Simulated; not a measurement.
Calculated with an electronic-structure code (gas phase, PBE0-D4/def2-TZVP geometries, no zero-point term in ΔE). CCSD(T)/CBS adds triple-zeta CCSD(T) − MP2 to the extrapolated MP2 energy (def2 sets, frozen cores). DFT in def2-TZVPP. Elements past krypton have def2 core potentials. For Sn, Te outer-core shells are correlated without core-valence functions, which leaves a few kJ/mol of doubt a bond. Each species was taken in one conformer, which may not be the lowest.

Consider the cleavage of the Si–Sn bond: `C[SiH2][SnH2][F]` + `OB(O)[TeH]` → `C[SiH2][Te]B(O)O` + `[F][SnH3]`.

`C[SiH2][SnH2][F]`:

Z-matrix (Å, degrees):
```
C
Si 1 1.871
H 1 1.092 2 110.2
H 1 1.092 2 110.6 3 120.1
H 1 1.092 2 110.9 3 -119.7
Sn 2 2.567 1 109.3 3 56.0
H 2 1.487 1 111.5 3 -63.0
H 2 1.489 1 111.8 3 175.9
F 6 1.940 2 102.5 1 -43.1
H 6 1.711 2 116.7 1 68.9
H 6 1.709 2 118.1 1 -156.4
```

`OB(O)[TeH]`:

Z-matrix (Å, degrees):
```
B
O 1 1.354
Te 1 2.206 2 120.4
O 1 1.352 2 116.8 3 -180.0
H 2 0.957 1 115.7 3 0.0
H 3 1.657 1 93.3 2 -179.8
H 4 0.957 1 114.6 2 180.0
```

`C[SiH2][Te]B(O)O`:

Z-matrix (Å, degrees):
```
C
Si 1 1.870
H 1 1.092 2 111.0
H 1 1.093 2 110.0 3 -119.7
H 1 1.092 2 111.0 3 120.6
Te 2 2.503 1 107.5 3 -60.3
H 2 1.485 1 110.8 3 59.1
H 2 1.485 1 110.8 3 -179.6
B 6 2.186 2 93.1 1 -179.9
O 9 1.355 6 118.4 2 -0.1
O 9 1.361 6 122.4 2 179.9
H 10 0.964 9 112.2 6 180.0
H 11 0.958 9 114.9 6 -0.0
```

`[F][SnH3]`:

```xyz
5

F     1.797   -0.104    0.026
Sn   -0.125    0.007   -0.002
H    -0.498    1.309    1.027
H    -0.655   -1.500    0.581
H    -0.519    0.288   -1.632
```

```json
{"level": "PBE-D4", "ΔE (kcal/mol)": "-7.8", "difference from CCSD(T)/CBS": "2.0"}
{"level": "r2SCAN-D4", "ΔE (kcal/mol)": "-9.1", "difference from CCSD(T)/CBS": "0.7"}
{"level": "PBE0-D4", "ΔE (kcal/mol)": "-9.1", "difference from CCSD(T)/CBS": "0.7"}
{"level": "r2SCAN", "ΔE (kcal/mol)": "-8.9", "difference from CCSD(T)/CBS": "0.9"}
{"level": "PBE0", "ΔE (kcal/mol)": "-8.5", "difference from CCSD(T)/CBS": "1.3"}
{"level": "HF/def2-TZVPP", "ΔE (kcal/mol)": "-11.0", "difference from CCSD(T)/CBS": "-1.2"}
{"level": "CCSD/def2-TZVPP", "ΔE (kcal/mol)": "-9.9", "difference from CCSD(T)/CBS": "-0.1"}
{"level": "SCS-MP2/def2-QZVPP", "ΔE (kcal/mol)": "-11.2", "difference from CCSD(T)/CBS": "-1.4"}
{"level": "HF/CBS(def2)", "ΔE (kcal/mol)": "-10.9", "difference from CCSD(T)/CBS": "-1.1"}
{"level": "MP2/CBS(def2)", "ΔE (kcal/mol)": "-11.9", "difference from CCSD(T)/CBS": "-2.1"}
{"level": "CCSD(T)/CBS", "ΔE (kcal/mol)": "-9.8", "difference from CCSD(T)/CBS": "0"}
```

Largest T1 diagnostic among the species: 0.014.

The D4 term adds −1.2 kcal/mol with B3LYP and −0.6 kcal/mol with PBE0; it sums over pairs of atoms, weighted by their polarisabilities, and B3LYP, whose exchange is more repulsive, gets the larger term. From PBE to PBE0 (25 % exact exchange), in def2-TZVPP and without D4, ΔE moves by −1.4 kcal/mol.

B3LYP here is the variant with VWN-RPA as its local correlation; programs differ in this.

CCSD(T)/CBS has its own doubt, a few kJ/mol and more with outer-core shells, so smaller differences from it don't rank the levels.

Wall times of runs on species here (5 to 13 atoms): PBE-D4/def2-TZVPP single point (4 runs), 1 to 2.5 s each on 2 to 4 threads, plus one NVIDIA H100 GPU for one of the runs; PBE0-D4/def2-TZVPP single point (4 runs), 0.85 to 2.8 s each on 2 to 4 threads, plus one NVIDIA H100 GPU for one of the runs; r2SCAN-D4/def2-TZVPP single point (4 runs), 1.6 to 4.3 s each on 2 to 4 threads, plus one NVIDIA H100 GPU for one of the runs; PBE0-D4/def2-TZVP relaxation (4 runs), 4.6 to 52 s each on 2 to 4 threads, plus one NVIDIA H100 GPU for one of the runs; CCSD(T)/def2-TZVPP single point (4 runs), 7.5 s to 1.8 min each on 2 to 4 threads, plus one NVIDIA H100 GPU for one of the runs; PBE0-D4/def2-TZVP vibrational analysis (2 runs), 22 to 92 s each on 2 threads. They ran on AMD EPYC 7R13 or AMD EPYC 9R45 (where recorded). Some hosts and some GPUs were shared with other jobs. The program was a development build.
